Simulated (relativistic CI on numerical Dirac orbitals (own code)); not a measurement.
# Rn68+: computed level list

Method of calculation: Dirac-Coulomb-Breit CI, KLI orbitals optimised for each configuration, model QED, unscaled Slater integrals (own radial code, finite nucleus).

Configurations in the expansion (outside the closed core [Ne]): 3s²3p⁶, 3s²3p⁵3d, 3s3p⁶3d, 3s²3p⁵4s, 3s²3p⁵4p, 3s²3p⁵4d, 3s²3p⁵4f, 3s3p⁶4s, 3p⁶3d4p, 3s3p⁶4p, 3s3p⁶4d, 3s3p⁶4f, 3s²3p⁵5s, 3s²3p⁵5p, 3s²3p⁵5d, 3s²3p⁵5f, 3s²3p⁵5g, 3s3p⁶5s, 3s3p⁶5p, 3s²3p⁵6s, 3s3p⁶5d, 3p⁶3d², 3p⁵3d³, 3p⁵3d²4s, 3p⁵3d²4p, 3p⁵3d²4d, 3p⁵3d²4f, 3p⁶3d4s, 3p⁵3d4s², 3p⁵3d4s4p, 3p⁵3d4s4d, 3p⁵3d4s4f, 3p⁶4s², 3p⁵4s²4p, 3p⁵4s²4d, 3p⁵4s²4f. Double excitations out of closed p, d and f shells are left out; levels of such configurations are missing from the list, as are those of other unlisted configurations, and high levels can miss mixing partners. These lack a partner that the ground configuration has and come out too high: 3s²3p⁵5s, 3s²3p⁵5p, 3s²3p⁵5d, 3s²3p⁵5f, 3s²3p⁵5g.

```csv
No.,Configuration,Term,J,E (eV),%,Lifetime (s)
1,3s²3p⁶,¹S,0,0.00,100,
2,3s²3p⁵3d,³P°,0,288.99,100,
3,3s²3p⁵3d,³P°,1,303.85,63,6.06e-11
4,3s²3p⁵3d,³F°,3,306.98,55,1.95e-01
5,3s²3p⁵3d,³D°,2,312.54,53,2.59e-04
6,3s²3p⁵3d,³F°,4,455.75,100,5.33e-08
7,3s²3p⁵3d,¹D°,2,462.90,47,4.45e-08
8,3s²3p⁵3d,³D°,3,476.39,70,4.05e-08
9,3s²3p⁵3d,¹P°,1,512.50,57,5.10e-13
10,3s²3p⁵3d,³F°,2,1021.86,74,2.90e-10
11,3s²3p⁵3d,³D°,1,1067.50,46,8.26e-14
12,3s²3p⁵3d,³P°,2,1181.69,46,2.87e-10
13,3s²3p⁵3d,³F°,3,1187.70,43,2.80e-10
14,3s3p⁶3d,³D,1,1302.58,100,5.99e-14
15,3s3p⁶3d,³D,2,1311.37,67,5.89e-14
16,3s3p⁶3d,³D,3,1459.97,100,5.96e-14
17,3s3p⁶3d,¹D,2,1477.30,67,6.03e-14
18,3p⁶3d²,³F,2,2625.20,71,
19,3p⁶3d²,³P,0,2656.26,66,
20,3p⁶3d²,³F,3,2777.70,100,
21,3p⁶3d²,³P,2,2791.24,50,
22,3p⁶3d²,¹G,4,2794.92,74,
23,3p⁶3d²,³P,1,2797.99,100,
24,3p⁵3d³(2D),³D°,2,2919.17,28,
25,3p⁵3d³(4F),⁵D°,1,2927.03,24,
26,3p⁵3d³(2D),³P°,0,2930.90,49,
27,3p⁵3d³(2D),³F°,3,2931.73,25,
28,3p⁶3d²,³F,4,2940.35,74,
29,3p⁶3d²,¹D,2,2952.19,47,
30,3p⁶3d²,¹S,0,2983.09,66,
31,3p⁵3d³(4F),⁵F°,3,3060.00,38,
32,3p⁵3d³(4F),⁵G°,4,3066.98,34,
33,3p⁵3d³(4P),⁵S°,2,3069.14,25,
34,3p⁵3d³(4F),⁵D°,2,3073.53,41,
35,3p⁵3d³(4F),⁵D°,1,3075.15,40,
36,3p⁵3d³(2G),³H°,6,3076.51,42,
37,3p⁵3d³(2F),³G°,5,3076.82,33,
38,3p⁵3d³(4F),³G°,3,3078.40,42,
39,3p⁵3d³(4F),⁵D°,0,3078.47,40,
40,3p⁵3d³(2G),³F°,4,3079.29,28,
41,3p⁵3d³(4F),³G°,4,3086.89,37,
42,3p⁵3d³(4P),³D°,2,3089.40,33,
43,3p⁵3d³(2P),³S°,1,3090.57,32,
44,3p⁵3d³(2G),³G°,3,3091.08,26,
45,3p⁵3d³(2G),¹H°,5,3096.45,32,
```

Energies count from the lowest computed level; ° marks odd parity; lifetimes are radiative, by E1, M1, E2, M2, E3 decay to levels of this space only; some are left blank where a channel outside the calculation adds to the decay or the decay crosses a small, uncertain gap. Percentages are summed over parent terms; the parents shown are those of the largest component, closed shells are left out there.

The mean weight of the leading LS term, summed over parents, in these 45 levels is 55 %, and that of the leading jj configuration (from the same eigenvectors) 99 %, so jj coupling describes them better and the LS labels are nominal.

At this charge energies of transitions that change n are usually good to better than 1 %, and those within a shell (Δn = 0) to a few per cent.

LS names give the leading component of a level, which can be under half, so a name can repeat, a term be missing and a line seem to break the LS rules.

The calculation behind this took 6.2 s (wall time) on one thread of Arm Neoverse N1. The host was shared with other jobs, which can slow a run.
